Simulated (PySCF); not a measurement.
**Substituent effects on chemical shifts**

Parent skeleton `[CH3:1][NH:2][CH2:3][CH:4]([SiH3:5])[SiH2:6][F:7]`; one hydrogen on atom 6 is replaced by X. Hydrogens on one atom are averaged.

PySCF 2.14 calculation with shielding tensors at PBE0/pcSseg-1 (GIAO) and geometry: GFN2-xTB; in vacuum, equivalent nuclei averaged, non-relativistic Hamiltonian, one computed conformer.

References, each an isolated molecule treated in the same way: 13C (σref 186.93) and 29Si (σref 349.16) and 1H (σref 31.72) against TMS; NH3 for 15N (σref 267.73); 19F (σref 170.95) vs CFCl3.

Known members:
```tsv
X	C1	N2	C3	C4	Si5	Si6	F7	H(C1)	H(C3)
CHF2	38.1	70.6	50.0	13.7	-71.1	-43.9	-155.2	2.46	2.71
NHSiH3	38.7	61.2	52.2	13.6	-72.6	-3.8	-167.7	2.59	2.71
CH2CN	38.3	70.1	47.3	14.7	-87.0	16.3	-208.5	2.65	2.88
C2H5	38.4	60.5	53.0	14.8	-70.7	18.8	-206.4	2.57	2.84
CH2F	36.9	70.7	50.2	12.5	-69.2	-29.2	-164.7	2.57	3.00
```

Four more derivatives gave (δ, ppm):
| compound | C1 | N2 | C3 | C4 | Si5 | Si6 | F7 | H(C1) | H(C3) |
| --- | --- | --- | --- | --- | --- | --- | --- | --- | --- |
| 1 | 38.9 | 64.3 | 50.4 | 16.1 | -76.7 | -3.0 | -186.5 | 2.62 | 2.51 |
| 2 | 35.5 | 57.5 | 48.4 | 16.5 | -88.5 | -7.4 | -194.6 | 2.38 | 2.94 |
| 3 | 35.7 | 56.7 | 48.2 | 14.5 | -83.1 | 23.7 | -212.7 | 2.43 | 2.81 |
| 4 | 37.9 | 73.7 | 49.8 | 15.8 | -76.1 | -25.4 | -160.3 | 2.59 | 2.63 |

Problem. Their substituents are CH3, F, N=CH2, NH2. Which is which?

Solution. 1: X = NH2 (CNC[C@@H]([SiH3])[Si@H](N)F); 2: X = N=CH2 (C=N[Si@@H](F)[C@@H]([SiH3])CNC); 3: X = CH3 (CNC[C@@H]([SiH3])[Si@H](C)F); 4: X = F (CNC[C@@H]([SiH3])[SiH](F)F).

Unscaled 19F shifts against computed CFCl3 carry errors that often reach 10 to 50 ppm. Experimental scales use liquid or dissolved standards, which lie at an offset from isolated NH3 (liquid NH3: subtract about 20 ppm).

Timing: 9 timed runs behind this (PBE0/pcSseg-1 NMR shielding; inputs of 19 to 25 atoms) took 69 s to 2.5 min of wall time each (median 96 s), on one thread of Arm Neoverse N1. The hosts were shared, so the times are rough.
